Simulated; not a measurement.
The gradient vanishes at this geometry of CH2OSi (point group Cs).

```xyz
5

Si     1.4641    -0.0189    -0.6207
C     -0.3402     0.0090    -0.1141
O      0.7506    -0.0315     0.8996
H     -0.9560    -0.8966    -0.0988
H     -0.9185     0.9379    -0.0659
```
Charge 0, spin multiplicity 1.

### Question
Is this stationary point a minimum or a saddle point for PBE-D3(BJ)/def2-TZVP, restricted as run? Give the evidence from the Hessian.

### Answer
Minimum. Vibrational wavenumbers (cm⁻¹): 620, 693, 699, 958, 1050, 1090 (the lowest ones). The finite-difference Hessian keeps the D3 coordination weights fixed.
